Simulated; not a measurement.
The numbers below are computed, except where a source is named.
Md3+, configuration [Rn] 5f11 6d1 (not the ground configuration).

Code: a radial shooting solver on a logarithmic mesh with Libxc functionals. Model: Dirac Kohn-Sham, PBEsol, spin-unpolarised, spherical densities, finite nucleus; open shells are shared between the two j in proportion to 2j + 1; Fermi nuclear charge, rms radius 5.89 fm (estimated from 0.836 A^(1/3) + 0.57 fm).

Energy parts (eV):
| part | energy |
|---|---|
| total | -974183.77 |
| kinetic | 1262727.34 |
| electron-nucleus | -2576704.77 |
| Hartree | 355092.30 |
| exchange-correlation | -15298.65 |

Orbitals (lengths in bohr, moments of r in powers of bohr; r(90%) holds 90 % of the orbital's charge):
orbital,occ.,eigenvalue (eV),r(90%),small-component weight
1s1/2,2,-145756.1,0.0221,1.59e-01
2s1/2,2,-28269.27,0.0777,3.82e-02
2p1/2,2,-27398.65,0.0666,3.85e-02
2p3/2,4,-21243.67,0.0819,3.11e-02
3s1/2,2,-7367.401,0.189,1.33e-02
3p1/2,2,-6957.943,0.181,1.33e-02
3p3/2,4,-5505.615,0.209,1.11e-02
3d3/2,4,-4860.164,0.186,1.10e-02
3d5/2,6,-4583.233,0.194,1.05e-02
4s1/2,2,-1999.689,0.394,5.00e-03
4p1/2,2,-1807.641,0.394,4.91e-03
4p3/2,4,-1411.492,0.448,4.07e-03
4d3/2,4,-1108.177,0.449,3.85e-03
4d5/2,6,-1038.246,0.464,3.66e-03
4f5/2,6,-638.4460,0.456,3.31e-03
4f7/2,8,-618.8977,0.463,3.24e-03
5s1/2,2,-488.9572,0.784,1.76e-03
5p1/2,2,-408.7791,0.812,1.65e-03
5p3/2,4,-304.8190,0.928,1.33e-03
5d3/2,4,-187.2348,1.03,1.11e-03
5d5/2,6,-171.8240,1.07,1.04e-03
5f5/2,4.71429,-41.7969,1.56,6.01e-04
5f7/2,6.28571,-39.4192,1.61,5.73e-04
6s1/2,2,-95.3282,1.71,4.42e-04
6p1/2,2,-70.5231,1.90,3.63e-04
6p3/2,4,-53.0612,2.26,2.58e-04
6d3/2,0.4,-26.0625,3.19,1.31e-04
6d5/2,0.6,-24.7316,3.33,1.19e-04

The highest occupied level is 6d5/2 at -24.732 eV. The density falls to 0.001 e/bohr^3 at r = 3.54 bohr.

The calculation behind this took 0.21 s on one thread of AMD EPYC 7R43. The host was shared, so the time is rough.
